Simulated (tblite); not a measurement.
Record of a relaxation.

Compound: C₄H₁₀N₂OSi₃.
Atom-mapped SMILES: `[N:1]#[C:2][Si@H:3]([CH:4]=[O:5])/[CH:6]=[CH:7]\[N:8]([SiH3:9])[SiH3:10]` (hydrogens: H11 on Si3; H12 on C4; H13 on C6; H14 on C7; H15, H16, H17 on Si9; H18, H19, H20 on Si10)

Computed with GFN2-xTB (tblite), gas phase: L-BFGS steps from a force-field or distance-geometry start until the largest atomic force falls under 0.01 eV/Å. 9 of its 222 geometries are shown.

Step 0: E = -780.1171 eV, largest atomic force 3.206 eV/Å
```
atom  x, y, z in Å  |  force x, y, z in eV/Å
N1      3.204    1.155    1.700   -1.041  -1.017  -1.306
C2      2.599    0.529    0.929    1.783   1.676   2.072
Si3     1.649   -0.479   -0.251   -1.529  -0.284   0.297
C4      2.799   -1.431   -1.349    1.134  -2.725   0.331
O5      3.047   -2.620   -1.127   -0.313   1.730  -0.537
C6      0.658    0.575   -1.391    0.420   0.322  -0.377
C7     -0.610    0.885   -1.204   -0.775  -0.371   0.995
N8     -1.365    0.429   -0.084   -0.416  -0.412   0.222
Si9    -1.458    1.379    1.430   -0.249   0.376  -1.283
Si10   -2.284   -1.126   -0.117    0.030   0.955  -0.396
H11     0.729   -1.318    0.500    0.230  -0.282   0.213
H12     3.278   -0.942   -2.195    0.224   0.161  -0.441
H13     1.164    0.970   -2.257   -0.050   0.159  -0.243
H14    -1.108    1.512   -1.928   -0.415   0.076   0.021
H15    -1.358    0.545    2.605    0.046  -0.248   0.104
H16    -2.759    2.106    1.382    0.228  -0.264   0.101
H17    -0.424    2.416    1.361    0.085  -0.183  -0.021
H18    -3.639   -0.824    0.395    0.305  -0.026   0.044
H19    -1.636   -2.166    0.698   -0.006   0.168  -0.078
H20    -2.491   -1.584   -1.512    0.309   0.188   0.281
```

Step 28: E = -780.5583 eV, largest atomic force 0.091 eV/Å
```
atom  x, y, z in Å  |  force x, y, z in eV/Å
N1      3.249    1.198    1.616   -0.015   0.010  -0.028
C2      2.621    0.544    0.915    0.015  -0.001  -0.018
Si3     1.585   -0.542   -0.211   -0.009   0.008  -0.002
C4      2.861   -1.471   -1.320    0.050  -0.036   0.013
O5      3.116   -2.639   -1.182   -0.022  -0.003   0.007
C6      0.570    0.554   -1.345    0.011  -0.028   0.008
C7     -0.710    0.857   -1.141    0.026  -0.015   0.021
N8     -1.455    0.420   -0.035   -0.003   0.022  -0.035
Si9    -1.473    1.439    1.382   -0.001  -0.027  -0.023
Si10   -2.347   -1.072   -0.165    0.010   0.039   0.005
H11     0.951   -1.529    0.656   -0.044   0.010   0.003
H12     3.381   -0.905   -2.122    0.007   0.073  -0.013
H13     1.054    0.957   -2.228   -0.055  -0.008   0.014
H14    -1.250    1.487   -1.849    0.027  -0.054   0.068
H15    -1.343    0.561    2.540    0.012  -0.025   0.024
H16    -2.740    2.173    1.448   -0.027   0.014  -0.020
H17    -0.348    2.355    1.233    0.031   0.007   0.005
H18    -3.699   -0.852    0.344   -0.018   0.031  -0.018
H19    -1.690   -2.110    0.635    0.009  -0.004  -0.013
H20    -2.339   -1.416   -1.585   -0.005  -0.010   0.002
```

Step 55: E = -780.5719 eV, largest atomic force 0.054 eV/Å
```
atom  x, y, z in Å  |  force x, y, z in eV/Å
N1      3.252    1.295    1.474    0.006   0.023   0.024
C2      2.616    0.572    0.852    0.001  -0.007   0.004
Si3     1.585   -0.589   -0.199   -0.021   0.050  -0.001
C4      2.916   -1.446   -1.294    0.009   0.032  -0.003
O5      3.151   -2.624   -1.277    0.007  -0.051  -0.010
C6      0.564    0.484   -1.346   -0.007  -0.010  -0.019
C7     -0.704    0.813   -1.118    0.028   0.030   0.015
N8     -1.436    0.392    0.001   -0.034   0.014  -0.029
Si9    -1.451    1.419    1.409    0.012  -0.019   0.008
Si10   -2.404   -1.046   -0.173   -0.012  -0.030   0.014
H11     0.935   -1.548    0.688    0.010  -0.005  -0.012
H12     3.494   -0.787   -1.981    0.023  -0.012  -0.012
H13     1.024    0.869   -2.248    0.016  -0.005   0.009
H14    -1.244    1.447   -1.820   -0.019  -0.027   0.018
H15    -1.368    0.542    2.574    0.001  -0.018  -0.001
H16    -2.700    2.187    1.446   -0.004   0.021  -0.007
H17    -0.293    2.297    1.278    0.011   0.000   0.000
H18    -3.763   -0.763    0.282   -0.015   0.016  -0.003
H19    -1.816   -2.121    0.632    0.001   0.009   0.006
H20    -2.363   -1.382   -1.594   -0.014  -0.011  -0.003
```

Step 83: E = -780.5957 eV, largest atomic force 0.137 eV/Å
```
atom  x, y, z in Å  |  force x, y, z in eV/Å
N1      3.164    1.558    1.422    0.036  -0.006   0.015
C2      2.619    0.753    0.815   -0.048  -0.010  -0.011
Si3     1.683   -0.504   -0.217   -0.045  -0.016   0.015
C4      3.074   -1.335   -1.262    0.002  -0.078  -0.002
O5      3.095   -2.508   -1.540   -0.033   0.127   0.041
C6      0.548    0.427   -1.381   -0.007   0.085   0.028
C7     -0.744    0.661   -1.152   -0.014  -0.037  -0.012
N8     -1.432    0.283    0.006   -0.026  -0.009  -0.016
Si9    -1.302    1.268    1.441   -0.005   0.008   0.009
Si10   -2.639   -0.970   -0.150   -0.003  -0.023  -0.044
H11     1.081   -1.496    0.669   -0.003   0.010   0.024
H12     3.899   -0.682   -1.618    0.031   0.013  -0.048
H13     0.959    0.793   -2.314   -0.012  -0.030  -0.022
H14    -1.353    1.151   -1.913    0.055  -0.036   0.059
H15    -1.474    0.356    2.572    0.035   0.026  -0.048
H16    -2.385    2.265    1.448    0.070  -0.026  -0.001
H17     0.009    1.909    1.380   -0.038  -0.017   0.012
H18    -3.977   -0.460    0.151    0.007   0.033   0.027
H19    -2.264   -2.045    0.768   -0.004   0.016   0.022
H20    -2.567   -1.413   -1.538    0.002  -0.030  -0.048
```

Step 110: E = -780.6191 eV, largest atomic force 0.053 eV/Å
```
atom  x, y, z in Å  |  force x, y, z in eV/Å
N1      3.287    1.654    1.431   -0.023  -0.014  -0.004
C2      2.687    0.871    0.847    0.016   0.018  -0.012
Si3     1.734   -0.399   -0.152    0.004  -0.007   0.024
C4      3.122   -1.187   -1.237   -0.010   0.003  -0.019
O5      3.079   -2.314   -1.657   -0.002  -0.002   0.031
C6      0.551    0.394   -1.361    0.010   0.010  -0.003
C7     -0.770    0.507   -1.200    0.000  -0.005   0.010
N8     -1.483    0.210   -0.046    0.028   0.007   0.028
Si9    -1.196    1.109    1.425   -0.037  -0.003   0.014
Si10   -2.837   -0.893   -0.167    0.042  -0.031  -0.008
H11     1.174   -1.373    0.785    0.031   0.001  -0.026
H12     3.987   -0.542   -1.508    0.006  -0.007  -0.002
H13     0.945    0.691   -2.325    0.011  -0.009  -0.023
H14    -1.378    0.834   -2.042   -0.018  -0.011   0.021
H15    -1.438    0.168    2.514    0.016   0.008   0.014
H16    -2.156    2.220    1.486    0.010  -0.026   0.004
H17     0.169    1.616    1.392   -0.012   0.019  -0.006
H18    -4.096   -0.174    0.027   -0.024   0.016  -0.003
H19    -2.629   -1.898    0.876   -0.032   0.027  -0.031
H20    -2.755   -1.484   -1.500   -0.018   0.004  -0.009
```

Step 138: E = -780.6505 eV, largest atomic force 0.122 eV/Å
```
atom  x, y, z in Å  |  force x, y, z in eV/Å
N1      3.384    1.888    1.291   -0.020   0.008  -0.024
C2      2.810    1.047    0.764   -0.026   0.021   0.024
Si3     1.883   -0.342   -0.089   -0.040   0.004   0.076
C4      3.244   -1.087   -1.232    0.041  -0.093  -0.026
O5      3.288   -2.251   -1.539    0.002   0.030   0.031
C6      0.584    0.229   -1.296   -0.063   0.045  -0.010
C7     -0.749    0.281   -1.165   -0.010   0.016   0.028
N8     -1.527    0.115   -0.039   -0.033  -0.096   0.045
Si9    -1.172    0.883    1.492    0.061   0.035   0.040
Si10   -3.092   -0.658   -0.251   -0.042   0.112  -0.025
H11     1.487   -1.282    0.962    0.010   0.002  -0.045
H12     4.003   -0.393   -1.657   -0.021   0.009   0.015
H13     0.943    0.430   -2.299    0.027  -0.023  -0.029
H14    -1.339    0.461   -2.059    0.010   0.010  -0.088
H15    -1.095   -0.140    2.534   -0.020  -0.042  -0.023
H16    -2.282    1.806    1.766    0.063  -0.057   0.006
H17     0.090    1.591    1.330   -0.006   0.043  -0.009
H18    -4.117    0.390   -0.273   -0.016  -0.024  -0.017
H19    -3.304   -1.573    0.862    0.062  -0.003   0.071
H20    -3.045   -1.385   -1.515    0.021   0.002  -0.041
```

Step 166: E = -780.6976 eV, largest atomic force 0.036 eV/Å
```
atom  x, y, z in Å  |  force x, y, z in eV/Å
N1      3.162    2.122    1.149   -0.009  -0.028  -0.019
C2      2.687    1.180    0.700    0.005   0.005   0.033
Si3     1.883   -0.336   -0.057   -0.013  -0.009  -0.032
C4      3.280   -1.097   -1.141    0.010   0.002   0.006
O5      3.503   -2.279   -1.209    0.007   0.027   0.011
C6      0.581    0.144   -1.302   -0.001  -0.007  -0.003
C7     -0.753    0.219   -1.185    0.004   0.003  -0.013
N8     -1.546    0.129   -0.068    0.002  -0.025  -0.011
Si9    -1.039    0.676    1.518   -0.012   0.032   0.006
Si10   -3.196   -0.435   -0.306   -0.020   0.017  -0.001
H11     1.560   -1.276    1.015    0.010   0.023   0.003
H12     3.881   -0.398   -1.764    0.012  -0.007  -0.007
H13     0.950    0.271   -2.314    0.002  -0.013  -0.006
H14    -1.323    0.353   -2.102   -0.010   0.015   0.022
H15    -0.604   -0.461    2.328   -0.018  -0.013   0.004
H16    -2.235    1.280    2.105    0.015  -0.009   0.009
H17     0.011    1.667    1.322   -0.004  -0.011  -0.010
H18    -4.077    0.724   -0.462    0.008  -0.004   0.001
H19    -3.534   -1.220    0.876    0.010   0.005  -0.017
H20    -3.194   -1.253   -1.518    0.001   0.000   0.023
```

Step 193: E = -780.7026 eV, largest atomic force 0.040 eV/Å
```
atom  x, y, z in Å  |  force x, y, z in eV/Å
N1      3.133    2.165    1.085   -0.014   0.003  -0.005
C2      2.660    1.214    0.652    0.017   0.013   0.022
Si3     1.892   -0.330   -0.083    0.006  -0.025  -0.030
C4      3.349   -1.048   -1.121    0.012  -0.013  -0.010
O5      3.617   -2.220   -1.171   -0.012   0.031   0.011
C6      0.561    0.078   -1.321    0.010  -0.006   0.010
C7     -0.771    0.167   -1.185    0.014  -0.006  -0.002
N8     -1.558    0.104   -0.063   -0.009   0.011   0.007
Si9    -1.026    0.596    1.535    0.005   0.005  -0.003
Si10   -3.241   -0.351   -0.307   -0.024   0.011   0.008
H11     1.605   -1.251    1.015    0.005  -0.011   0.009
H12     3.958   -0.332   -1.718   -0.021  -0.004   0.003
H13     0.911    0.167   -2.344    0.000   0.005  -0.008
H14    -1.351    0.286   -2.097   -0.007   0.002  -0.005
H15    -0.629   -0.585    2.303   -0.010   0.006  -0.002
H16    -2.194    1.220    2.157    0.013  -0.006  -0.010
H17     0.051    1.559    1.354   -0.012  -0.006   0.007
H18    -4.039    0.858   -0.524    0.020  -0.008  -0.005
H19    -3.646   -1.062    0.899    0.001  -0.004   0.006
H20    -3.285   -1.224   -1.479    0.005   0.001  -0.001
```

Step 221: E = -780.7071 eV, largest atomic force 0.009 eV/Å
```
atom  x, y, z in Å  |  force x, y, z in eV/Å
N1      3.012    2.229    1.046    0.005   0.003   0.002
C2      2.603    1.239    0.637   -0.001  -0.002   0.000
Si3     1.920   -0.359   -0.069    0.001  -0.003  -0.001
C4      3.395   -0.985   -1.136    0.000  -0.002  -0.002
O5      3.882   -2.081   -1.036    0.001   0.001   0.003
C6      0.561   -0.030   -1.300   -0.003   0.006   0.001
C7     -0.770    0.085   -1.165   -0.003   0.006  -0.001
N8     -1.568    0.085   -0.051   -0.001   0.000   0.001
Si9    -1.010    0.492    1.562   -0.002  -0.001  -0.002
Si10   -3.282   -0.212   -0.332   -0.001   0.005   0.006
H11     1.719   -1.284    1.046   -0.003   0.000  -0.001
H12     3.798   -0.284   -1.902    0.002   0.001  -0.002
H13     0.902    0.010   -2.329   -0.002  -0.003   0.002
H14    -1.344    0.179   -2.084   -0.002  -0.002  -0.001
H15    -0.627   -0.735    2.261   -0.002   0.002   0.002
H16    -2.163    1.105    2.220    0.004  -0.004   0.003
H17     0.077    1.451    1.429   -0.002   0.000   0.000
H18    -3.926    1.056   -0.683    0.004  -0.005  -0.002
H19    -3.804   -0.777    0.905   -0.001   0.003   0.000
H20    -3.381   -1.170   -1.432    0.005  -0.005  -0.006
```

Task: Summarise the path.

Result: The energy falls by 56.93 kJ/mol from step 0 to step 221; nine tenths of that is first reached at step 138. It rises by more than 0.2 meV at steps 1, 86 and 212. The largest force goes from 3.206 to 0.009 eV/Å. Among the bonds Si3–C4 changes most, from 1.853 to 1.925 Å; the atoms move by 1.243 Å rms after alignment.

Task: Follow the three bonds and two angles with the largest change from start to end.

Result: 
```csv
step,E above end (kJ/mol),largest force (eV/Å),Si3–C4 (Å),C2–Si3 (Å),C7–N8 (Å),C6–Si3–H11 (°),C2–Si3–C4 (°)
0,56.93,3.206,1.853,1.819,1.426,108.0,110.2
10,19.73,0.379,1.935,1.880,1.404,115.1,107.1
19,15.83,0.167,1.924,1.872,1.400,119.6,105.8
29,14.28,0.074,1.929,1.875,1.403,121.3,104.9
38,13.73,0.052,1.928,1.877,1.402,119.9,103.9
48,13.26,0.054,1.928,1.876,1.402,120.0,102.7
58,12.84,0.067,1.926,1.875,1.401,120.5,102.3
67,12.34,0.054,1.930,1.877,1.400,119.8,102.7
77,11.57,0.072,1.934,1.874,1.399,119.0,103.6
86,10.20,0.488,1.931,1.873,1.397,116.6,103.3
96,9.44,0.062,1.928,1.875,1.395,117.4,103.7
106,8.94,0.073,1.926,1.875,1.391,118.1,102.7
115,8.29,0.077,1.928,1.873,1.390,117.4,102.0
125,6.79,0.073,1.934,1.875,1.381,117.8,101.5
135,6.01,0.106,1.932,1.877,1.382,117.8,102.2
144,3.84,0.111,1.931,1.876,1.379,120.7,103.3
154,1.72,0.111,1.927,1.878,1.377,119.6,104.9
163,1.03,0.082,1.927,1.878,1.373,119.8,104.0
173,0.70,0.032,1.926,1.875,1.373,120.5,102.8
183,0.52,0.023,1.926,1.876,1.372,120.2,102.3
192,0.45,0.031,1.927,1.875,1.372,119.8,102.0
202,0.28,0.039,1.925,1.875,1.372,119.9,101.9
211,0.07,0.079,1.927,1.875,1.370,120.5,102.1
221,0.00,0.009,1.925,1.876,1.370,121.0,101.9
```

What follows is the cost of the whole relaxation. On an Intel Xeon at 2.50 GHz with one thread, no GPU, shared host, this took 9.8 s.
